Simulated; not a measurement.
A set of 12 reactions (redistribution), with CCSD(T)/CBS values in kJ/mol:

```tsv
reaction	ΔE
`[OH][SbH][CH2][SiH3]` + `N=C[SiH2]N` → `N[SiH2][SbH][OH]` + `N=CC[SiH3]`	-11.1
`N#[C][In]([F])[Cl]` + `CC(O)[SiH3]` → `[CH3][In]([F])[C]#N` + `OC([SiH3])Cl`	108.8
`CBC` + `O[SiH]([SiH3])N[SiH3]` → `CB(C)N[SiH3]` + `O[SiH2][SiH3]`	-53.1
`[SiH3]C[CH2][GeH3]` + `C=C[Se][SiH2]O` → `C=C[Se][GeH3]` + `O[SiH2]CC[SiH3]`	4.9
`[SiH3][SiH2][SnH3]` + `[TeH][C]1=[CH][AlH]1` → `[SiH3][SiH2][TeH]` + `[SnH3][C]1=[CH][AlH]1`	-27.6
`C[SiH2]C` + `OCC1=CB1` → `C[SiH](C)CO` + `B1C=C1`	5.6
`C=C[SiH2]N[SiH3]` + `C[SiH2]S[SiH](Cl)Cl` → `C=C[SiH2]S[SiH](Cl)Cl` + `C[SiH2]N[SiH3]`	1.5
`N=C(N)[SiH3]` + `C[O][Al]([CH3])[F]` → `C[SiH2]C(=N)N` + `[CH3][Al]([OH])[F]`	-110.5
`[NH]=[Nb]([NH2])([NH2])[F]` + `[CH3][In]([OH])[Cl]` → `[NH]=[Nb]([NH2])([F])[Cl]` + `[CH3][In]([NH2])[OH]`	22.7
`[I][Al]1[CH2][CH2]1` + `[NH2][InH][Cl]` → `[NH2][Al]1[CH2][CH2]1` + `[Cl][InH][I]`	-61.1
`F[Si]O[SiH3]` + `[SiH3]/C=C\S` → `[SiH]O[SiH3]` + `F/C(S)=C\[SiH3]`	280.2
`C[O][GaH][SH]` + `CS[SiH](F)[SiH3]` → `[SiH3][GaH][SH]` + `CO[SiH](F)SC`	-82.0
```

Calculated with an electronic-structure code (gas phase, PBE0-D4/def2-TZVP geometries, no zero-point term in ΔE). CCSD(T)/CBS adds triple-zeta CCSD(T) − MP2 to the extrapolated MP2 energy (def2 sets, frozen cores). This one scheme is used for every species. Double bonds are as drawn, so ΔE can hold a change between cis and trans. Functionals use def2-TZVPP. B3LYP here is the variant with VWN-RPA as its local correlation; programs differ in this. def2 core potentials past Kr. For Ga, Ge, I, In, Nb, Sb, Se, Sn, Te outer-core shells are correlated without core-valence functions, which leaves a few kJ/mol of doubt a bond. Scalar relativity is left out up to krypton. Each species was taken in one conformer, which may not be the lowest.

Q: Give the mean, mean absolute and largest difference (level minus CCSD(T)/CBS, kJ/mol) for: PBE-D4, PBE0-D4, ωB97M-V, B2PLYP, r2SCAN, PBE0, B3LYP, HF/def2-TZVPP, MP2/def2-TZVPP, CCSD/def2-TZVPP, CCSD(T)/def2-TZVPP, HF/def2-QZVPP, HF/CBS(def2), MP2/CBS(def2). (Estimate.)

A: Computed: 
```
             level  mean  mean absolute  largest
            PBE-D4  -1.3            7.8    -17.6
           PBE0-D4  -1.4            5.6    -14.5
           ωB97M-V  -1.5            3.0     -7.2
            B2PLYP  -0.2            3.4      7.4
            r2SCAN  -0.7            4.6     -9.9
              PBE0  -1.4            6.4    -16.2
             B3LYP  -0.9            6.8     13.0
     HF/def2-TZVPP   0.9           11.7     24.0
    MP2/def2-TZVPP   0.1            3.0     -7.7
   CCSD/def2-TZVPP   0.4            2.7     -6.9
CCSD(T)/def2-TZVPP   0.5            2.4     -6.8
     HF/def2-QZVPP   1.0           11.7     24.3
      HF/CBS(def2)   1.1           11.7     24.3
     MP2/CBS(def2)  -0.3            3.3     12.0
```

The largest T1 diagnostic in the set is 0.020, for `[NH]=[Nb]([NH2])([NH2])[F]` (customary mark 0.02).

CCSD(T)/CBS is a level of theory with its own doubt, and the functionals carry their triple-zeta basis error, so these figures describe this set and don't rank the functionals.

Wall-clock times of runs on species here (4 to 15 atoms): PBE-D4/def2-TZVPP single point (48 runs), 0.85 to 5.5 s each on 2 to 4 threads, plus one NVIDIA H100 GPU for 6 of the runs; B97M-V/def2-TZVPP single point (38 runs), 2.5 to 16 s each on 2 to 4 threads, plus one NVIDIA H100 GPU for one of the runs; wB97M-V/def2-TZVPP single point (48 runs), 3.2 to 23 s each on 2 to 4 threads, plus one NVIDIA H100 GPU for 6 of the runs; PBE0-D4/def2-TZVP relaxation (48 runs), 4.5 to 93 s each on 2 to 4 threads, plus one NVIDIA H100 GPU for 6 of the runs; CCSD(T)/def2-TZVPP single point (48 runs), 2.4 s to 18 min each on 2 to 4 threads, plus one NVIDIA H100 GPU for 8 of the runs; CCSD(T)/def2-QZVPP single point (2 runs), 29 s to 4.5 min each on 2 threads, plus one NVIDIA H100 GPU for one of the runs. They ran on various AMD EPYC, Arm Neoverse and Intel Xeon processors (where recorded). Some hosts and some GPUs were shared, and the program was a development build.
